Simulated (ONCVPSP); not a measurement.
# neptunium (Np): variants of one ONCV potential

Base potential:

* Element: Np (Z = 93)
* Generator: ONCVPSP 4.0.1
* Type: optimised norm-conserving Vanderbilt (ONCV)
* Functional: LDA (Perdew-Wang 92)
* Relativity: scalar-relativistic
* Frozen core: [Xe] 4f14 5d10
* Valence charge: 15
* Reference configuration: 5f4 6s2 6p6 6d1 7s2
* Partial waves: 6s+7s: rc 2.05 bohr, ncon 4, nbas 7, qcut 4.9 1/bohr, 2 projectors; 6p: rc 2.90 bohr, ncon 5, nbas 8, qcut 6 1/bohr, 2 projectors, debl 3.8 Ha; 6d: rc 3.55 bohr, ncon 3, nbas 8, qcut 4.7 1/bohr, 2 projectors, debl 3.9 Ha; 5f: rc 1.45 bohr, ncon 4, nbas 9, qcut 12.9 1/bohr, 2 projectors, debl 3.3 Ha
* Local potential: polynomial inside 1.20 bohr (lpopt 5, dvloc0 0 Ha)
* Core correction: Teter function, fcfact 4.5, rcfact 1.05

All-electron outer shells of the reference configuration (LDA (PZ), scalar-relativistic, ld1.x):

```json
{"shell": "5d", "level (eV)": "-104.67", "outermost node (bohr)": "0.42", "outermost maximum (bohr)": "0.78"}
{"shell": "6s", "level (eV)": "-50.18", "outermost node (bohr)": "0.76", "outermost maximum (bohr)": "1.31"}
{"shell": "6p", "level (eV)": "-24.13", "outermost node (bohr)": "0.87", "outermost maximum (bohr)": "1.58"}
{"shell": "7s", "level (eV)": "-4.48", "outermost node (bohr)": "1.71", "outermost maximum (bohr)": "3.38"}
{"shell": "5f", "level (eV)": "-4.41", "outermost node (bohr)": "0.43", "outermost maximum (bohr)": "1.02"}
{"shell": "6d", "level (eV)": "-2.42", "outermost node (bohr)": "1.05", "outermost maximum (bohr)": "2.38"}
```

Cutoffs, loose and tight: the cutoffs (Ha) at which the residual kinetic energy of the hardest occupied pseudo-wave falls to 1 and 0.1 mHa per electron. They do not see the model core or the augmentation charge, which bear on the density cutoff. Test errors are all-electron minus pseudo excitation energies from the reference, over the configurations 5f4 6s2 6p6 6d1 7s1; 5f4 6s2 6p6 6d1 7s0; 5f4 6s2 6p6 6d0 7s0; 5f5 6s2 6p6 6d0 7s1. A dash means not determined; rows that change the core or the reference have their own tests. The largest error is taken over the tests solved by every variant that gives reliable tests at all: 5f4 6s2 6p6 6d1 7s0; 5f4 6s2 6p6 6d1 7s1; 5f5 6s2 6p6 6d0 7s1.

A true bound ghost makes a file unfit for plane-wave use even where its test errors are small: the radial tests pick states by their node count and pass the ghost by.

```
           change    outcome  cutoff, loose  cutoff, tight  bound ghosts  GHOST(+) flags above zero  largest test error (meV)
             base  generated          56 Ha          64 Ha             s                       p, d                       -67
s: ncon 3, nbas 6  generated          56 Ha          64 Ha             s                       p, d                       -62
        p: rc 2.7  generated          56 Ha          64 Ha             s                       p, d                       -73
     d: debl 0.65  generated          56 Ha          64 Ha             s                       p, d                       -67
       s: nproj 3  generated          56 Ha          64 Ha             s                       p, d                       -67
```

Problem. What comes out with this change to the base: s: qcut 3.6; p: qcut 4.4; d: qcut 3.5; f: qcut 9.5?

Solution. outcome: generated; cutoff, loose: 42 Ha; cutoff, tight: 81 Ha; bound ghosts: s; GHOST(+) flags above zero: p, d; largest test error (meV): -59.

Problem. What comes out with this change to the base: p: qcut 3.8?

Solution. outcome: generated; cutoff, loose: 56 Ha; cutoff, tight: 64 Ha; bound ghosts: s; GHOST(+) flags above zero: p, d; largest test error (meV): -54.

Run times: 6 timed runs behind this needed 6.6 to 7.2 s of wall time each (median 6.8 s), on one thread (processor not recorded).
